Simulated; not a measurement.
Another site gives an ion 0.36 eV lower (`C1=CSC[CH+]1`) at the level frozen-core CCSD(T)/cc-pVTZ // B3LYP-D3(BJ)/def2-TZVP.

Species: C₄H₅S, SMILES `C1S[CH+]CC=1` (not the most basic site) (charge 1, multiplicity 1), formula C4H5S.

### Question
How many basis functions does frozen-core CCSD(T)/cc-pVTZ // B3LYP-D3(BJ)/def2-TZVP run with an electronic-structure code use, how many core orbitals are frozen, and how many electrons are correlated?

### Answer
224 basis functions and 9 frozen orbitals, which leaves 26 correlated electrons. Core time is of the order of minutes.
